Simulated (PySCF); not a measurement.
A calculated (TPSSh, PySCF 2.14, aug-cc-pwCVTZ-DK3 with one added diffuse shell each of s, d, f type, scalar relativity by spin-free X2C-1e) atom or ion has these occupied shells.

| shell | electrons | orbital energy (eV) | rms radius, mean of both spins (bohr) |
| --- | --- | --- | --- |
| 1s α | 1 | -92948.2 | 0.0175 |
| 1s β | 1 | -92948.1 | 0.0175 |
| 2s α | 1 | -16792.1 | 0.0706 |
| 2s β | 1 | -16792.1 | 0.0706 |
| 2p α | 3 | -14408.8 | 0.0653 |
| 2p β | 3 | -14408.8 | 0.0653 |
| 3s α | 1 | -4088.1 | 0.180 |
| 3s β | 1 | -4088.1 | 0.180 |
| 3p α | 3 | -3403.7 | 0.183 |
| 3p β | 3 | -3403.7 | 0.183 |
| 3d α | 5 | -2688.5 | 0.168 |
| 3d β | 5 | -2688.5 | 0.168 |
| 4s α | 1 | -957.70 | 0.393 |
| 4s β | 1 | -957.63 | 0.393 |
| 4p α | 3 | -731.42 | 0.420 |
| 4p β | 3 | -731.36 | 0.420 |
| 4d α | 5 | -465.04 | 0.445 |
| 4d β | 5 | -464.97 | 0.445 |
| 4f α | 7 | -177.66 | 0.468 |
| 4f β | 7 | -177.58 | 0.468 |
| 5s α | 1 | -175.95 | 0.860 |
| 5s β | 1 | -175.75 | 0.860 |
| 5p α | 3 | -111.05 | 0.976 |
| 5p β | 3 | -110.87 | 0.976 |
| 5d α | 5 | -36.028 | 1.26 |
| 5d β | 5 | -35.577 | 1.26 |
| 6s α | 1 | -19.228 | 2.18 |
| 6p α | 3 | -7.339 | 2.94 |
| 6p β | 2 | -5.967 | 2.94 |

Problem. Name the element and its charge.

Solution. Po (polonium, neutral), in [Xe] 4f14 5d10 6s1 6p5, high-spin 3P determinant (an excited configuration).
